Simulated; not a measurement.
Computed with an electronic-structure code on PBE0-D4/def2-TZVP structures; ΔE is electronic, products minus reactants. CCSD(T)/CBS adds triple-zeta CCSD(T) − MP2 to the extrapolated MP2 energy (def2 sets, frozen cores). This one scheme is used for every species. Scalar relativity is left out up to krypton. One conformer a species, not always the lowest.

Consider the ligand exchange at a Zn–C bond: `[NH2][Zn][CH2]F` + CH₃OH → `C[O][Zn][NH2]` + fluoromethane.

`[NH2][Zn][CH2]F`:

Cartesian coordinates in Å:
```
N 1.714 1.044 -0.776
Zn 0.286 0.160 -0.087
C -1.190 -0.797 0.762
F -2.236 -0.990 -0.148
H 2.284 0.594 -1.478
H 1.624 2.020 -1.015
H -1.597 -0.248 1.618
H -0.885 -1.783 1.125
```

CH₃OH:

Cartesian coordinates in Å:
```
C 0.067 0.340 -0.082
O -0.014 -0.806 0.734
H 0.441 1.152 0.543
H -0.911 0.639 -0.480
H 0.761 0.208 -0.921
H -0.343 -1.534 0.205
```

`C[O][Zn][NH2]`:

```xyz
9

C     0.740    1.191    1.345
O    -0.457    0.597    0.933
Zn   -0.661   -0.492   -0.446
N    -1.125   -1.615   -1.787
H     1.506    0.456    1.630
H     0.540    1.810    2.227
H     1.178    1.846    0.580
H    -0.711   -2.537   -1.757
H    -1.010   -1.256   -2.725
```

`CF`:

Z-matrix (Å, degrees):
```
C
F 1 1.376
H 1 1.092 2 109.1
H 1 1.092 2 109.1 3 -120.0
H 1 1.092 2 109.1 3 120.0
```

```tsv
species	CCSD(T)/CBS(def2) energy (Eh)
`[NH2][Zn][CH2]F`	-1973.31959
CH₃OH	-115.61712
`C[O][Zn][NH2]`	-1949.32671
`CF`	-139.63461
```

(1) Work out ΔE.

Largest T1 diagnostic among the species: 0.016.

## Answers

(1) ΔE = (-1949.32671) + (-139.63461) − (-1973.31959) − (-115.61712) = -0.02461 Eh = -64.6 kJ/mol.

In def2-TZVPP, CCSD(T) changes the Hartree–Fock value by +10.9 kJ/mol (the triples alone add +0.9 kJ/mol) and MP2 changes it by +8.8 kJ/mol. At CCSD(T), def2-SVP lies −11.4 kJ/mol from the extrapolated value and def2-TZVPP −0.9 kJ/mol.

Wall-clock times of runs on species here (5 to 9 atoms): CCSD(T)/def2-SVP single point (2 runs), 0.25 to 0.55 s each on 2 threads; PBE0-D4/def2-TZVPP single point (4 runs), 0.55 to 3 s each on 2 to 4 threads; CCSD(T)/def2-TZVPP single point (2 runs), 1.5 to 6.5 s each on 2 threads; PBE0-D4/def2-TZVP relaxation (4 runs), 4.2 s to 2.4 min each on 2 to 4 threads; PBE0-D4/def2-TZVP vibrational analysis (4 runs), 7.5 s to 2 min each on 2 to 4 threads. They ran on AMD EPYC 9R45 or Arm Neoverse V2 (where recorded). Some hosts were shared, so the times are rough. The program was a development build.
